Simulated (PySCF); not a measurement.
Task: Write Cartesian coordinates for `BCBB(C)C` as optimised with PBE0-D3(BJ)/def2-SVP.

Result: 
```
atom  x, y, z in Å
B1     2.6232   -0.6822   -1.3124
C2     1.3619    0.1905   -1.4905
B3     0.8190    0.4662   -0.0341
B4    -0.7826    0.2295    0.4015
C5    -1.8456    1.3910    0.3337
C6    -1.2519   -1.1961    0.8878
H7     2.6117   -1.8662   -1.5685
H8     3.6322   -0.1968   -0.8526
H9     0.6027   -0.1538   -2.2042
H10    1.6992    1.2255   -1.7197
H11    1.6260    0.8682    0.7856
H12   -2.8815    1.0357    0.2106
H13   -1.8000    1.8663    1.3342
H14   -1.6393    2.1889   -0.3951
H15   -1.6330   -1.6880   -0.0300
H16   -0.4705   -1.8559    1.2929
H17   -2.1029   -1.1584    1.5873
```

Any rigid rotation of these coordinates is as good. Atoms count from 1 in this order. The B–C distances run from 1.544 Å (B1–C2, drawn single) to 1.579 Å (C2–B3, drawn single), a spread of 0.035 Å. B3 (three-coordinate boron) is planar (angles 122.9°, 120.3° and 116.8°, sum 360.0°, 0.00 Å off the plane of its three neighbours). B1 (three-coordinate boron) is planar (angles 121.3°, 119.9° and 118.7°, sum 359.9°, 0.02 Å off the plane of its three neighbours). B4 (three-coordinate boron) is planar (angles 121.9°, 119.5° and 118.6°, sum 360.0°, 0.00 Å off the plane of its three neighbours).

Bonds between heavy atoms (Å): B1–C2 1.544, C2–B3 1.579, B3–B4 1.677, B4–C5 1.576, B4–C6 1.578.

Method used: PBE0-D3(BJ)/def2-SVP geometry optimisation, gas phase in PySCF 2.14.0.

Point group: C1 (no symmetry element, even within 0.4 Å). Not checked by PBE0-D3(BJ)/def2-SVP frequencies. The numbers are those of one conformer (H–B1–C2–B3 106° and -71°, B1–C2–B3–B4 -130°).

Hardware: x86-64 server, one thread, on a shared host. Cost: 70 s of wall time. That covers the optimisation of the geometry.
